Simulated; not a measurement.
## Worked example: a bond strength in C2H4O2Si (SMILES C=C1O[SiH2]O1)

The species is C2H4O2Si (9 atoms), meant as a singlet with charge 0. SMILES: `C=C1O[SiH2]O1`. The shape was relaxed beforehand at r2SCAN/def2-SVP.

```jsonl
{"atom": "C", "x (Å)": "0.5321", "y (Å)": "1.3711", "z (Å)": "-1.1400"}
{"atom": "C", "x (Å)": "0.1584", "y (Å)": "0.3861", "z (Å)": "-0.3255"}
{"atom": "O", "x (Å)": "-0.5872", "y (Å)": "0.4829", "z (Å)": "0.8391"}
{"atom": "Si", "x (Å)": "-0.4469", "y (Å)": "-1.2087", "z (Å)": "0.9933"}
{"atom": "O", "x (Å)": "0.4267", "y (Å)": "-0.9680", "z (Å)": "-0.4501"}
{"atom": "H", "x (Å)": "0.2435", "y (Å)": "2.3957", "z (Å)": "-0.9095"}
{"atom": "H", "x (Å)": "1.1216", "y (Å)": "1.1393", "z (Å)": "-2.0260"}
{"atom": "H", "x (Å)": "-1.7131", "y (Å)": "-1.9673", "z (Å)": "0.8513"}
{"atom": "H", "x (Å)": "0.3534", "y (Å)": "-1.6774", "z (Å)": "2.1503"}
```

Wanted: the dissociation energy of the C2–C1 bond into singlet CH2O2Si and singlet CH2 (shapes relaxed at r2SCAN/def2-SVP, no zero-point term). 1 Eh = 2625.50 kJ/mol = 27.2114 eV. Totals in Eh; open shells run unrestricted unless said.

| level | program | C2H4O2Si | singlet CH2O2Si | singlet CH2 |
| --- | --- | --- | --- | --- |
| HF/def2-SVP | unnamed code | -516.468869 | -477.416866 | -38.844566 |
| PBE/def2-SVP | unnamed code | -517.899739 | -478.617745 | -39.030127 |
| MP2/def2-SVP, 9 core orbitals frozen in the whole | unnamed code | -517.182467 | -477.980368 | -38.954293 |

**Question.** Work out the dissociation energy at each level.

**Answer.** 
1. HF/def2-SVP: (-477.416866) + (-38.844566) − (-516.468869) = 0.207437 Eh = 544.6 kJ/mol = 5.64 eV.
2. PBE/def2-SVP: (-478.617745) + (-39.030127) − (-517.899739) = 0.251867 Eh = 661.3 kJ/mol = 6.85 eV.
3. MP2/def2-SVP: (-477.980368) + (-38.954293) − (-517.182467) = 0.247806 Eh = 650.6 kJ/mol = 6.74 eV.

The levels span 545 to 661 kJ/mol; no measured value is set beside them. Hartree–Fock lacks the correlation of the bonding electrons, so it comes out low. A fragment with an even electron count was run as a singlet and may have a lower triplet. A bond enthalpy at 298 K also holds the loss of zero-point energy and thermal terms.

Timing: 9 timed runs behind this (inputs of 3 to 9 atoms) took 0.1 to 2.2 s of wall time each (median 0.97 s), on one thread of Intel Xeon Platinum 8259CL (Skylake/Cascade Lake). Launch command of the longest: `dft run molecule.yaml --threads 1 --pin off --max-ram 3480MiB --events-out events.jsonl --progress --plain --runs-dir runs`. The hosts were shared, and the program was a development build.
